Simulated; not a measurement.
Consider the formal exchange of groups at the Se–Ge bond: `C[Se][GeH3]` + `[CH3][AlH2]` → `[CH3][AlH][Se]C` + GeH₄.

Gas-phase electronic energies from the program, PBE0-D4/def2-TZVP geometries. CCSD(T)/CBS is the MP2 limit (def2-TZVPP, def2-QZVPP) plus CCSD(T) − MP2 in def2-TZVPP, frozen cores. This one scheme is used for every species. DFT in def2-TZVPP. For Ge, Se outer-core shells are correlated without core-valence functions, which leaves a few kJ/mol of doubt a bond. Scalar relativity is left out up to krypton. Each species was taken in one conformer, which may not be the lowest.

`C[Se][GeH3]`:

Z-matrix (Å, degrees):
```
C
Se 1 1.956
H 1 1.089 2 106.3
H 1 1.088 2 110.5 3 118.6
H 1 1.088 2 110.5 3 -118.6
Ge 2 2.344 1 96.7 3 180.0
H 6 1.534 2 106.7 1 179.9
H 6 1.539 2 110.1 1 59.9
H 6 1.539 2 110.1 1 -60.2
```

`[CH3][AlH2]`:

Z-matrix (Å, degrees):
```
C
Al 1 1.950
H 1 1.093 2 112.5
H 1 1.093 2 112.6 3 123.1
H 1 1.097 2 109.5 3 -118.4
H 2 1.590 1 120.6 3 29.8
H 2 1.590 1 120.6 3 -151.5
```

`[CH3][AlH][Se]C`:

Z-matrix (Å, degrees):
```
C
Al 1 1.950
H 1 1.096 2 110.2
H 1 1.093 2 112.7 3 119.7
H 1 1.093 2 111.2 3 -118.5
Se 2 2.311 1 120.8 3 -89.8
H 2 1.585 1 124.2 3 89.0
C 6 1.964 2 100.3 1 -1.2
H 8 1.088 6 106.6 2 168.2
H 8 1.087 6 110.7 2 49.3
H 8 1.087 6 110.1 2 -73.0
```

GeH₄:

Cartesian coordinates in Å:
```
Ge 0.000 0.000 0.000
H -0.443 1.355 0.567
H -1.237 -0.841 -0.340
H 0.849 -0.738 1.043
H 0.831 0.224 -1.270
```

(1) Is it downhill or uphill in electronic energy at CCSD(T)/CBS, and by how much? (Estimate.)

(2) What do these levels give: B97M-V, CAM-B3LYP-D4, BLYP, r2SCANh, LC-ωPBE, CCSD(T)/def2-SVP? (An estimate is asked.)

Largest T1 diagnostic among the species: 0.012.

Answers

(1) The program gave: Downhill: ΔE = -72.6 kJ/mol.

(2) Computed: B97M-V -65.9, CAM-B3LYP-D4 -70.8, BLYP -67.4, r2SCANh -74.1, LC-ωPBE -71.6, CCSD(T)/def2-SVP -76.1 kJ/mol.

In def2-TZVPP, CCSD(T) changes the Hartree–Fock value by −5.8 kJ/mol (the triples alone add −1.1 kJ/mol) and MP2 changes it by −5.4 kJ/mol. At CCSD(T), def2-SVP lies −3.4 kJ/mol from the extrapolated value and def2-TZVPP +0.5 kJ/mol. Leaving LDA and LC-ωPBE aside and taking each functional with its dispersion term where it has one, the values, not all of them listed here, spread over 9.0 kJ/mol, from r2SCAN-D4 to B97M-V. LDA lies −5.8 kJ/mol from PBE without D4.

Wall times of runs on species here (5 to 11 atoms): CAM-B3LYP-D4/def2-TZVPP single point (4 runs), 0.9 to 4.4 s each on 2 to 4 threads; PBE0-D4/def2-TZVPP single point (4 runs), 0.7 to 4.7 s each on 2 to 4 threads; r2SCAN-D4/def2-TZVPP single point (4 runs), 1.4 to 6.5 s each on 2 to 4 threads; PBE0-D4/def2-TZVP relaxation (4 runs), 2.5 s to 1.9 min each on 2 to 4 threads; CCSD(T)/def2-TZVPP single point (4 runs), 2.8 s to 3.1 min each on 2 to 4 threads; CCSD(T)/def2-QZVPP single point (2 runs), 33 s to 6.2 min each on 2 threads. The processor was Arm Neoverse V1 (where recorded). Some hosts were shared, and the program was a development build.
